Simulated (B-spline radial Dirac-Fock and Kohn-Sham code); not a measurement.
Scattering functions of Cf⁸⁷⁺

System: Cf⁸⁷⁺, configuration 1s2 2s2 2p6 3s1.

Level of theory: relativistic Hartree-Fock (Dirac-Fock) wave functions, averaged over the configuration; a radial B-spline solver. f₀ is the Fourier transform of the spherical electron density, S the Waller-Hartree incoherent function, and s = sin θ/λ.

| s (Å⁻¹) | f₀ | S |
| --- | --- | --- |
| 0 | 11.000 | 0.000 |
| 0.05 | 10.999 | 0.001 |
| 0.1 | 10.997 | 0.005 |
| 0.15 | 10.993 | 0.010 |
| 0.2 | 10.988 | 0.018 |
| 0.25 | 10.981 | 0.029 |
| 0.3 | 10.973 | 0.041 |
| 0.35 | 10.963 | 0.056 |
| 0.4 | 10.952 | 0.073 |
| 0.45 | 10.939 | 0.092 |
| 0.5 | 10.925 | 0.113 |
| 0.6 | 10.892 | 0.161 |
| 0.7 | 10.853 | 0.217 |
| 0.8 | 10.809 | 0.280 |
| 0.9 | 10.760 | 0.351 |
| 1 | 10.706 | 0.427 |
| 1.1 | 10.646 | 0.509 |
| 1.2 | 10.582 | 0.596 |
| 1.4 | 10.440 | 0.783 |
| 1.6 | 10.281 | 0.984 |
| 1.8 | 10.109 | 1.194 |
| 2 | 9.923 | 1.409 |
| 2.5 | 9.419 | 1.953 |
| 3 | 8.879 | 2.488 |
| 3.5 | 8.327 | 3.007 |
| 4 | 7.780 | 3.511 |
| 5 | 6.740 | 4.484 |
| 6 | 5.797 | 5.388 |

f₀ starts at the number of electrons, 11. The sum of ⟨r²⟩ over the electrons is 0.04123 bohr².

Values without a named source are computed, but for edge energies of neutral atoms, which are taken from tables.
